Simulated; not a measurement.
Reactions of C2H8BClSi (`C[SiH2]BCCl`).

Computed with an electronic-structure code on PBE0-D4/def2-TZVP structures; ΔE is electronic, products minus reactants. CBS: MP2 limit from def2 TZ/QZ plus the TZ coupled-cluster correction, frozen cores. This one scheme is used for every species. Functionals use def2-TZVPP. For Ge outer-core shells are correlated without core-valence functions, which leaves a few kJ/mol of doubt a bond. Scalar relativity is left out up to krypton. One conformer a species, not always the lowest. Close contacts that the SMILES don't draw, and that count in the energies: Cl···B 2.17 Å in `C[SiH2]BCCl`; Cl···B 2.14 Å in `S[SiH2]BCCl`; Cl···B 2.32 Å in `CB([SiH3])CCl`.

```json
{"reaction": "`C[SiH2]BCCl` + `O[SiH2]O` → `B[SiH2]C` + `O[SiH](O)CCl`", "ωB97M-V (kJ/mol)": "19"}
{"reaction": "`C[SiH2]BCCl` + `S[S][GeH3]` → `S[SiH2]BCCl` + `C[S][GeH3]`", "ωB97M-V (kJ/mol)": "-51"}
{"reaction": "`C[SiH2]BCCl` + H₂O → `C[SiH2]O` + `BCCl`", "ωB97M-V (kJ/mol)": "-101"}
{"reaction": "`C[SiH2]BCCl` + `OB(O)S` → `C[SiH2]SB(O)O` + `BCCl`", "ωB97M-V (kJ/mol)": "-81"}
{"reaction": "`C[SiH2]BCCl` + PH₃ → `C[SiH2]P` + `BCCl`", "ωB97M-V (kJ/mol)": "-28"}
{"reaction": "`C[SiH2]BCCl` → `CB([SiH3])CCl`", "ωB97M-V (kJ/mol)": "-7"}
{"reaction": "`C[SiH2]BCCl` + H₂O → `OBCCl` + `C[SiH3]`", "ωB97M-V (kJ/mol)": "-175"}
{"reaction": "`C[SiH2]BCCl` + HCl → `ClBCCl` + `C[SiH3]`", "ωB97M-V (kJ/mol)": "-110"}
{"reaction": "`C[SiH2]BCCl` + `[NH2][AlH2]` → `C[SiH2]B[NH][AlH2]` + `CCl`", "ωB97M-V (kJ/mol)": "-102"}
{"reaction": "`C[SiH2]BCCl` + `CNC` → `C[SiH2]N(C)C` + `BCCl`", "ωB97M-V (kJ/mol)": "-58"}
```

Task: Give the CCSD(T)/CBS values in the same order. (An estimate is asked.)

Result: the program gave: 19, -53, -95, -78, -27, -7, -165, -106, -102, -55 kJ/mol.

Largest T1 diagnostic: 0.013, for PH₃.

Wall times of runs on species here (2 to 16 atoms): PBE0-D4/def2-TZVPP single point (24 runs), 0.2 to 11 s each on 2 to 4 threads, plus one NVIDIA H100 GPU for 2 of the runs; PBE0-D4/def2-TZVP vibrational analysis (18 runs), 0.8 s to 3.4 min each on 2 to 4 threads, plus one NVIDIA H100 GPU for one of the runs. They ran on various AMD EPYC, Arm Neoverse and Intel Xeon processors (where recorded). Some hosts and some GPUs were shared, and the program was a development build.
